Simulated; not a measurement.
The gradient vanishes at this geometry of C3H4Si (point group Cs).

```xyz
8

Si    -0.5878     0.4884     0.0940
C      1.2108     0.4011     0.1311
C      2.4174     0.3727     0.1628
C     -1.5780    -0.8479    -0.2457
H     -1.1113     1.8350     0.3879
H      3.4829     0.3411     0.1894
H     -2.6580    -0.7597    -0.2595
H     -1.1761    -1.8307    -0.4598
```
Charge 0, spin multiplicity 1.

Task: A frequency calculation with PBE0/def2-TZVP, restricted as run follows. What does it show?

Result: Minimum. Modes (cm⁻¹): 147, 230, 328, 385, 627, 654 (the lowest ones).
